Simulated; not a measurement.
Consider the substitution at a C–O bond: `COB(N)N` + `[CH3][GaH][NH2]` → `C[NH][GaH][CH3]` + `NB(N)O`.

Gas-phase electronic energies from the program, PBE0-D4/def2-TZVP geometries. CCSD(T)/CBS is the MP2 limit (def2-TZVPP, def2-QZVPP) plus CCSD(T) − MP2 in def2-TZVPP, frozen cores. Functionals use def2-TZVPP. HSE06 is defined as in plane-wave codes. For Ga outer-core shells are correlated without core-valence functions, which leaves a few kJ/mol of doubt a bond. Scalar relativity is left out up to krypton. One conformer a species, not always the lowest.

```csv
level,ΔE (kJ/mol),difference from CCSD(T)/CBS
PBE-D4,-12.9,-0.9
B97M-V,-8.2,3.8
r2SCANh-D4,-9.7,2.3
HSE06-D4,-12.5,-0.5
CAM-B3LYP-D4,-7.8,4.2
ωB97M-V,-8.9,3.1
BLYP,-9.0,3.0
r2SCAN0,-9.8,2.2
HF/def2-SVP,-8.6,3.4
MP2/def2-SVP,-16.9,-4.9
MP2/def2-TZVPP,-14.3,-2.3
CCSD/def2-TZVPP,-11.2,0.8
CCSD(T)/def2-TZVPP,-11.9,0.1
HF/def2-QZVPP,-3.9,8.1
HF/CBS(def2),-3.8,8.2
MP2/CBS(def2),-14.4,-2.4
CCSD(T)/CBS,-12.0,0
```

**Question.** What do rigid-rotor, harmonic-oscillator terms from PBE0-D4/def2-TZVP frequencies (298.15 K, 1 bar) make of the CCSD(T)/CBS value? (Best estimate.)

**Answer.** Computed: ΔZPE = +0.5 kJ/mol, ΔH = -11.2 kJ/mol, ΔS = 11 J/(mol·K), ΔG = -14.5 kJ/mol. Modes under 50 cm⁻¹ make the entropy rough.

Largest T1 diagnostic among the species: 0.013.

In def2-TZVPP, CCSD(T) changes the Hartree–Fock value by −7.7 kJ/mol (the triples alone add −0.7 kJ/mol) and MP2 changes it by −10.1 kJ/mol. Leaving LDA and LC-ωPBE aside and taking each functional with its dispersion term where it has one, the values, not all of them listed here, spread over 6.0 kJ/mol, from revPBE-D4 to CAM-B3LYP-D4.

CCSD(T)/CBS has its own doubt, a few kJ/mol and more with outer-core shells, so smaller differences from it don't rank the levels.

Wall-clock times of runs on species here (9 to 12 atoms): revPBE-D4/def2-TZVPP single point (4 runs), 1.5 to 2.4 s each; PBE0-D4/def2-TZVPP single point (4 runs), 1.9 to 3.4 s each; B3LYP-D4/def2-TZVPP single point (4 runs), 3 to 4.5 s each; CCSD(T)/def2-SVP single point (4 runs), 3 to 5.5 s each; MP2/def2-QZVPP single point (4 runs), 19 to 24 s each; PBE0-D4/def2-TZVP vibrational analysis (4 runs), 1.8 to 2.4 min each. They ran on 2 to 4 threads of AMD EPYC 7B13 or Arm Neoverse V2 (where recorded). Some hosts were shared with other jobs. The program was a development build.
